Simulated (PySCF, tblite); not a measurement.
Isomers of C5H10P2S, one GFN2-xTB conformer each. Single-point energies are computed at PBE0/pcSseg-1 (PySCF, gas phase, no added dispersion term), electronic only.

| SMILES | GFN2-xTB relative energy (kcal/mol) |
| --- | --- |
| CC1=CC[P@](P)(=S)C1 | 0.0 |
| CC#C[P@H](=S)P(C)C | 35.5 |

Conformers: `[CH3:1][C:2]1=[CH:3][CH2:4][P@:5]([PH2:6])(=[S:7])[CH2:8]1` with C4–P5–P6–H -177° and -84°, C2–C3–C4–P5 13°, C3–C4–P5–P6 -124°, C4–P5–C8–C2 18°, C1–C2–C8–P5 167°; `[CH3:1][C:2]#[C:3][P@H:4](=[S:5])[P:6]([CH3:7])[CH3:8]` with C3–P4–P6–C7 -168°.

What does PBE0/pcSseg-1 give for the same structures?

```csv
SMILES,PBE0/pcSseg-1 E (Eh),PBE0/pcSseg-1 (kcal/mol),GFN2-xTB (kcal/mol),point group
CC1=CC[P@](P)(=S)C1,-1276.75683,0.0,0.0,C1
CC#C[P@H](=S)P(C)C,-1276.69953,36.0,35.5,C1
```

Both levels put the same isomer lowest. As drawn, the lower has a C=C bond outside aromatic rings, which the higher lacks; the higher has a C≡C bond, which the lower lacks.

Which frontier levels, dipoles and rotational constants go with these structures?

```json
{"SMILES": "CC1=CC[P@](P)(=S)C1", "HOMO (eV, PBE0/pcSseg-1)": "-6.31", "LUMO (eV)": "-0.51", "dipole (D)": "3.83", "A, B, C (MHz)": "1682, 869.1, 729.1"}
{"SMILES": "CC#C[P@H](=S)P(C)C", "HOMO (eV, PBE0/pcSseg-1)": "-6.39", "LUMO (eV)": "-0.55", "dipole (D)": "5.26", "A, B, C (MHz)": "1426, 821.6, 559.2"}
```

What happens when harmonic zero-point energies from GFN2-xTB frequencies are added?

```tsv
SMILES	ZPE (kcal/mol)	electronic (kcal/mol)	with ZPE (kcal/mol)
CC1=CC[P@](P)(=S)C1	83.9	0.0	0.0
CC#C[P@H](=S)P(C)C	82.7	36.0	34.7
```

The zero-point energies span 1.2 kcal/mol. The order is unchanged.

Run times: of two of the runs behind this (PBE0/pcSseg-1 NMR shielding; inputs of 18 atoms), the shorter needed 49 s of wall time and the longer 1.7 min, on one thread (processor not recorded).
